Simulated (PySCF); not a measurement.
ClO, doublet, geometry from GFN2-xTB.

Input for PySCF:
```python
from pyscf import gto, scf, mp

mol = gto.M(
    atom='''
Cl   -0.000000   -0.000000   -0.492816
O     0.000000    0.000000    1.047235
''',
    basis='def2-tzvp',
    charge=0,
    spin=1,
    verbose=4,
)

mf = scf.UHF(mol)
mf = mf.density_fit(auxbasis='def2-universal-jkfit')
mf.kernel()

pt = mp.MP2(mf)
pt.kernel()
print('E(MP2) = %.10f' % pt.e_tot)
```

### Question
What does this run give for the total energy, SCF-reference dipole moment, SCF-reference HOMO energy, SCF-reference Mulliken (on the basis functions themselves) charges in atom order?

### Answer

| Quantity | Value |
|---|---|
| total energy | -534.7995 Eh |
| SCF-reference dipole moment | 0.91 D |
| SCF-reference HOMO energy | -11.75 eV |
| SCF-reference Mulliken (on the basis functions themselves) charges in atom order | Cl1 0.17, O2 -0.17 |

These values belong to the state on which the SCF converged, which isn't shown to be the lowest.
